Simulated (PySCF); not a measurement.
Isomers of C4H8F2S, one GFN2-xTB conformer each. Single-point energies are computed at PBE0/pcSseg-1 (PySCF, gas phase, no added dispersion term), electronic only.

```csv
SMILES,GFN2-xTB relative energy (kJ/mol)
CS[C@H](C)C(F)F,18.2
C[C@H](S)CC(F)F,0.0
```

Conformers: `[CH3:1][S:2][C@H:3]([CH3:4])[CH:5]([F:6])[F:7]` with C1–S2–C3–C4 55°, S2–C3–C5–F6 82°; `[CH3:1][C@H:2]([SH:3])[CH2:4][CH:5]([F:6])[F:7]` with C1–C2–S3–H 62°, C1–C2–C4–C5 -173°, C2–C4–C5–F6 65°.

**Question.** What does PBE0/pcSseg-1 give for the same structures?

**Answer.** 
```tsv
SMILES	PBE0/pcSseg-1 E (Eh)	PBE0/pcSseg-1 (kJ/mol)	GFN2-xTB (kJ/mol)	point group
C[C@H](S)CC(F)F	-754.55394	0.0	0.0	C1
CS[C@H](C)C(F)F	-754.55097	7.8	18.2	C1
```

Both levels put the same isomer lowest. As drawn, the lower has an S–H bond, which the higher lacks. Neighbours about 10 kJ/mol apart or less (C[C@H](S)CC(F)F and CS[C@H](C)C(F)F) can change places with a better method, another conformer or zero-point energy.

**Question.** Which frontier levels, dipoles and rotational constants go with these structures?

**Answer.** 
```csv
SMILES,"HOMO (eV, PBE0/pcSseg-1)",LUMO (eV),dipole (D),"A, B, C (MHz)"
C[C@H](S)CC(F)F,-7.12,0.28,2.64,"3308, 1177, 1057"
CS[C@H](C)C(F)F,-6.74,0.92,1.10,"3306, 1418, 1325"
```

Cost: of two timed runs behind this (PBE0/pcSseg-1 NMR shielding; inputs of 15 atoms), the shorter took 27 s of wall time and the longer 28 s, on one thread of Arm Neoverse V1 (where recorded). Some hosts were shared with other jobs, which can slow a run.
